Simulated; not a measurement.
Species: neutral americium. Configuration: [Rn] 5f7 7p2 (not the ground configuration). All-electron calculation, Dirac Kohn-Sham, BLYP, spin-unpolarised, spherical densities, finite nucleus; open shells are shared between the two j in proportion to 2j + 1; Fermi nuclear charge, rms radius 5.9048 fm. Program: a radial shooting solver on a logarithmic mesh with Libxc functionals.

X-ray form factor f0, the Fourier transform of the density (f0(0) = 95):

sin(theta)/lambda (1/angstrom),f0 (electrons)
0.05,92.989
0.1,89.154
0.15,84.941
0.2,80.372
0.25,75.706
0.3,71.249
0.4,63.474
0.5,57.147
0.6,51.865
0.8,43.396
1,36.944
1.25,30.713
1.5,25.728
2,18.661

Timing: the calculation behind this took 0.2 s of wall time on one thread of Arm Neoverse V2. The host was shared, so the time is rough.
